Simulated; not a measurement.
Reactions of `C[SiH2]CSS`.

Gas-phase electronic energies from the program, PBE0-D4/def2-TZVP geometries. CCSD(T)/CBS is the MP2 limit (def2-TZVPP, def2-QZVPP) plus CCSD(T) − MP2 in def2-TZVPP, frozen cores. This one scheme is used for every species. Elements past krypton have def2 core potentials. For Se, Sn, Te outer-core shells are correlated without core-valence functions, which leaves a few kJ/mol of doubt a bond. Scalar relativity is left out up to krypton. Each species was taken in one conformer, which may not be the lowest.

| reaction | HF/CBS(def2) (eV) | CCSD(T)/CBS(def2) (eV) |
| --- | --- | --- |
| `C[SiH2]CSS` + `[NH2][SnH3]` → `C[SiH2][NH][SnH3]` + `CSS` | -0.86 | -0.70 |
| `C[SiH2]CSS` + CH₃OH → `CO[SiH2]C` + `CSS` | -1.26 | -0.98 |
| `C[SiH2]CSS` + `O[SiH2]F` → `C[SiH2][SiH](O)F` + `CSS` | 0.07 | 0.11 |
| `C[SiH2]CSS` + `O=C[SeH]` → `C[SiH2][Se]C=O` + `CSS` | -0.75 | -0.71 |
| `C[SiH2]CSS` + `BO` → `BOC[SiH2]C` + `SS` | 0.47 | 0.69 |
| `C[SiH2]CSS` + H₂Te → `C[SiH2][TeH]` + `CSS` | -0.78 | -0.70 |
| `C[SiH2]CSS` + `[SiH3][TeH]` → `C[SiH2][Te][SiH3]` + `CSS` | -0.77 | -0.76 |

Largest T1 diagnostic: 0.015, for `O=C[SeH]`.

Wall times of runs on species here (3 to 14 atoms): PBE0-D4/def2-TZVPP single point (17 runs), 0.25 to 6 s each; PBE0-D4/def2-TZVP vibrational analysis (14 runs), 1.5 s to 4.6 min each. They ran on 2 to 4 threads of various Arm Neoverse processors (where recorded). Some hosts were shared, so the times are rough. The program was a development build.
